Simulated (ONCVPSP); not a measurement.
Configuration tests for cerium (ONCV)

```json
{
 "Element": "Ce (Z = 58)",
 "Generator": "ONCVPSP 4.0.1",
 "Type": "optimised norm-conserving Vanderbilt (ONCV)",
 "Functional": "LDA (Perdew-Zunger)",
 "Relativity": "fully relativistic",
 "Frozen core": "[Kr] 4d10",
 "Valence charge": "12",
 "Reference configuration": "4f1 5s2 5p6 (charge +3)",
 "Partial waves": "5s: rc 1.70 bohr, ncon 3, nbas 6, qcut 3.8 1/bohr, 2 projectors, debl 2.9 Ha; 5p: rc 2.40 bohr, ncon 4, nbas 7, qcut 5.6 1/bohr, 2 projectors, debl 3.7 Ha; d scattering state at 0.09 Ha: rc 2.25 bohr, ncon 3, nbas 7, qcut 4.7 1/bohr, 2 projectors, debl 1.5 Ha; 4f: rc 1.80 bohr, ncon 4, nbas 9, qcut 8.3 1/bohr, 3 projectors, debl 1.5 Ha",
 "Local potential": "polynomial inside 1.10 bohr (lpopt 2, dvloc0 0 Ha)",
 "Core correction": "Teter function, fcfact 3.75, rcfact 1.35"
}
```

Open shells are filled in proportion to 2j + 1.

In the d channel the program set the typed energies aside and used 0.050, 1.550 Ha (j = l + 1/2; the other j can differ).

Energies are relative to the spin-unpolarised reference configuration 4f1 5s2 5p6; without spin polarisation the order of configurations can differ from experiment. Not all tests gave a result: 1 of 4 tests not solved or not reliable.

```tsv
valence configuration	charge	ΔE all-electron (eV)	error AE − PS (meV)
4f1 5s2 5p6 5d1 6s2	0	-36.943	+19
4f1 5s2 5p6 5d1 6s1	+1	-30.673	+18
4f1 5s2 5p6 5d1	+2	-19.328	+14
```

Note: no bound ghost flagged; GHOST(+) flagged for s at 38.1 eV, p3/2 at 133.8 eV, p1/2 at 138.4 eV.

Time and hardware: the ONCVPSP run behind this needed 12 s of wall time on one thread (processor not recorded).
